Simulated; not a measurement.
All-electron atom: Ra67+ in [Ar] 3d3. Method: non-relativistic Kohn-Sham, TPSS, spin-polarised, spherical densities, point nucleus; open shells are filled with parallel spins first (spin-orbit coupling, left out, can overturn this in heavy ions); meta-GGA in the generalised Kohn-Sham scheme; relativity is left out, which matters for an element this heavy; computed with a radial shooting solver on a logarithmic mesh with Libxc functionals.

Radial electron density D(r) = 4 pi r^2 rho(r):

r (bohr)  D(r) (e/bohr)  spin D(r)
0.001523          10.92  -0.000283
0.00169           13.06  -0.000338
0.00189           15.77  -0.000408
0.002097          18.72  -0.000483
0.002346          22.42  -0.000578
0.002624          26.72  -0.000686
0.002911          31.28  -0.000801
0.003256          36.83  -0.000939
0.003642          43.07   -0.00109
0.004042          49.44   -0.00124
0.004521          56.89   -0.00141
0.005016          64.25   -0.00156
0.00561           72.48   -0.00170
0.006275          80.81   -0.00178
0.006963          88.36   -0.00178
0.007788          95.95   -0.00160
0.008642          102.2   -0.00115
0.009666          107.6  -0.000147
0.01081           111.4    0.00180
0.012             113.3    0.00505
0.01342           113.5     0.0112
0.01501           112.0     0.0222
0.01665           109.6     0.0395
0.01863           106.6     0.0712
0.02067           104.5      0.120
0.02312           104.0      0.207
0.02586           106.2      0.350
0.02869           111.1      0.561
0.03209           119.2      0.913
0.0359            129.1       1.45
0.03983           138.2       2.19
0.04455           145.4       3.32
0.04943           147.6       4.77
0.05529           143.4       6.80
0.06185           132.4       9.37
0.06862           117.9       12.2
0.07676           101.0       15.5
0.08517           87.79       18.6
0.09526           79.54       21.5
0.1066            78.42       23.5
0.1182            81.89       24.1
0.1322            86.18       23.0
0.1479            86.12       20.3
0.1641            79.43       16.6
0.1836            65.37       12.2
0.2037            48.70       8.30
0.2278            30.97       4.86
0.2548            16.88       2.48
0.2828            8.278       1.16
0.3163            3.222      0.435
0.3538            1.025      0.135
0.3925           0.2900     0.0378
0.4391          0.05867    0.00765
0.4872          0.01042    0.00137
0.5449         0.001211   0.000163

D(r) has 3 maxima, at r = 0.0128, 0.0490, 0.140 bohr, and minima at 0.0224, 0.102 bohr, inside which lie 1.94, 11.08 electrons.

The run behind this needed 0.1 s of wall time on one thread (processor not recorded).
